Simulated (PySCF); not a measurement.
Isomers C4HF5:

A. SMILES FC1=C[C@@]1(F)C(F)(F)F
B. `C#CC(F)(F)C(F)(F)F`
C. `FC1=C(F)C(F)(F)[C@@H]1F`
D. `FC(F)(F)C1=CC1(F)F`
E. `F/C=C(/F)C(F)=C(F)F`

Spectrum 1. ¹H NMR (400 MHz, computed): δ 2.47 (t, J = 6.0 Hz, 1H). ¹³C{¹H} NMR (computed): δ 128.4 (C, qt, J = 360.1, 36.2 Hz), 111.7 (C, tq, J = 309.9, 40.0 Hz), 89.6 (CH, t, J = 3.2 Hz), 76.3 (C, t, J = 34.9 Hz).

Spectrum 2. ¹H NMR (400 MHz, computed): δ 7.57 (m, 1H). ¹³C{¹H} NMR (computed): δ 167.8 (C), 152.1 (C), 151.3 (CH), 129.4 (C).

Spectrum 3. ¹H NMR (400 MHz, computed): δ 8.12 (m, 1H). ¹³C{¹H} NMR (computed): δ 142.1 (C), 139.8 (CH), 127.8 (C), 104.2 (C).

Spectrum 4. ¹H NMR (400 MHz, computed): δ 5.65 (m, 1H). ¹³C{¹H} NMR (computed): δ 150.0 (C), 143.2 (C), 121.9 (C), 95.7 (CH).

Spectrum 5. ¹H NMR (400 MHz, computed): δ 5.62 (m, 1H). ¹³C{¹H} NMR (computed): δ 155.4 (C), 130.1 (C), 90.0 (CH), 80.2 (C).

[PySCF 2.14.0 with density-fitted response routines: shieldings: GIAO PBE0/pcSseg-1; J couplings at B3LYP/pcJ-1 (spin–dipole term left out of most H,H and C,H couplings); coordinates at the GFN2-xTB level; non-relativistic; equivalent nuclei averaged; one computed conformer; no solvent]

Referencing at the same level of theory: TMS for ¹H (σref 31.72) and ¹³C (σref 186.93). Multiplet labels drop J under 1 Hz and among equivalent protons, and merge close values. Unscaled 3J(H,H) run several per cent high. Splittings of carbon signals by F and P are missing where no couplings were computed. Where no couplings were computed, multiplicities follow the n + 1 count of equivalent neighbours, and m marks all less simple cases (inequivalent or close neighbours, rings, F or P nearby). One-bond C–F couplings are unscaled and too large by tens of Hz. Shifts are as computed. Against solution values, carbons near 30 ppm lie about +3 ppm off and those near 130 ppm about +5 ppm. Of 1309 compounds with measured shifts, 239 miss one by over three times the rms of a fit or turn the order of signals round; such compounds aren't used in these exercises.

Problem. Which spectrum belongs to which compound?

Solution. 1–B, 2–E, 3–D, 4–C, 5–A.

- Spectrum 1 (B): 4 ¹³C signals; δC 128.4 is a CF3 carbon; δC 111.7 is a propargylic fully substituted sp3 carbon bonded to 2 F.
- Spectrum 2 (E): 4 ¹³C signals; δC 152.1 is a fully substituted alkene carbon; δC 151.3 is an alkene CH.
- Spectrum 3 (D): 4 ¹³C signals; δC 142.1 is a fully substituted alkene carbon; δC 139.8 is an alkene CH.
- Spectrum 4 (C): 4 ¹³C signals; δC 150.0 is a fully substituted alkene carbon; δC 143.2 is a fully substituted alkene carbon.
- Spectrum 5 (A): 4 ¹³C signals; δC 155.4 is a fully substituted alkene carbon; δC 130.1 is a CF3 carbon.

Wall times with 10 atoms in the input: PBE0/pcSseg-1 NMR shielding (5 runs), 14 to 19 s each; B3LYP/pcJ-1 indirect spin-spin coupling, 52 s. They ran on one thread of Arm Neoverse V1 or Arm Neoverse V2 (where recorded). This isn't a like-for-like benchmark. Some hosts were shared with other jobs.
